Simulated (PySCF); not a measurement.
Geometry (Å), X unknown:
```csv
atom,x,y,z
X1,0.05,0.00,0.41
C2,0.04,-0.11,2.51
H3,-1.00,-0.17,2.86
H4,0.52,0.79,2.91
H5,0.59,-1.01,2.82
N6,1.91,0.24,-0.31
C7,2.69,0.24,-1.23
O8,3.49,0.25,-2.08
N9,-1.04,1.55,-0.28
C10,-1.56,2.07,-1.23
O11,-2.09,2.62,-2.12
N12,-0.69,-1.66,-0.46
C13,-1.21,-2.16,-1.43
O14,-1.71,-2.70,-2.33
```

Total charge 0, multiplicity 1, PBE0-D3(BJ)/def2-SVP geometry.

GIAO shieldings of the other atoms, PBE0, x2c-TZVPall-2c with free s on X and pcSseg-1 elsewhere, two-component X2C with screened spin–orbit coupling, gas phase (PySCF).

```csv
atoms,spin-free (ppm),with spin–orbit (ppm)
O8/O11/O14,188.6,189.8
N6/N9/N12,216.2,212.2
C2,189.0,187.0
C7/C10/C13,53.1,52.0
H3/H4/H5,30.51,30.41
```

The difference holds spin–orbit coupling.

Question: What is X, and roughly what is its own shielding with spin–orbit coupling?

Answer: X is tin (Sn); σ = 3651 ppm at X1. The compound is SnMe(NCO)3 ([CH3][Sn]([N]=C=O)([N]=C=O)[N]=C=O, C4H3N3O3Sn).

Time and hardware: of two timed runs behind this (inputs of 14 atoms), the shorter needed 2.8 min of wall time and the longer 8.4 min, on one thread of Arm Neoverse V1. The hosts were shared with other jobs, which can slow a run.
